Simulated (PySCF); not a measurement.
Question: What does the GFN2-xTB structure of `C1(CC1)(C1CCC1)[S-]` look like in three dimensions? (Charge -1.)

Answer: 
```
atom  x, y, z in Å
S1     0.679    1.777   -1.236
C2     1.011    0.391   -0.173
C3    -0.219   -0.290    0.390
C4    -1.307   -0.691   -0.624
C5    -2.372   -0.104    0.309
C6    -1.256    0.621    1.071
C7     2.193   -0.499   -0.468
C8     2.227    0.422    0.719
H9     0.074   -1.131    1.031
H10   -1.189   -0.097   -1.530
H11   -1.391   -1.749   -0.877
H12   -3.132    0.525   -0.155
H13   -2.865   -0.868    0.915
H14   -1.122    1.643    0.719
H15   -1.302    0.603    2.161
H16    2.110   -1.566   -0.285
H17    2.814   -0.248   -1.317
H18    2.168   -0.019    1.710
H19    2.870    1.289    0.664
```

Any rigid rotation of these coordinates is as good. Atoms count from 1 in this order. The 8 C–C bonds span 1.503 Å (C7–C8, drawn single) to 1.540 Å (C3–C4, drawn single), a spread of 0.037 Å. Of the pairs four or more bonds apart, S1···H14 is among the closest relative to their van der Waals radii: 2.66 Å, 89 % of the sum of Bondi's values. The 4-membered ring C3–C4–C5–C6 has internal angles of 88.2° to 89.5°; it is puckered, 0.10 Å rms from its mean plane, widest ring torsion 15°. The 3-membered ring C2–C7–C8 has internal angles of 59.8° to 60.1°.

Bonds between heavy atoms (Å): S1–C2 1.778, C2–C3 1.514, C3–C4 1.540, C4–C5 1.533, C5–C6 1.533, C2–C7 1.509, C7–C8 1.503, C2–C8 1.509, C3–C6 1.540.

Computed geometry: GFN2-xTB, gas phase.

Point group: Cs (every atom within 0.08 Å of its image). No GFN2-xTB frequencies stand behind this structure, so it isn't proved a minimum. Torsions: S1–C2–C3–C4 51°, C2–C3–C4–C5 -134°, C3–C4–C5–C6 15°, C4–C5–C6–C3 -15°, S1–C2–C7–C8 109°.

One conformer stands for the species.

The PBE0/pcSseg-1 NMR shielding run behind this (19 atoms in its input) took 40 s of wall time on one thread of Intel Xeon Platinum 8488C, with a peak memory of 0.9 GiB. The host was shared with other jobs, which can slow a run.
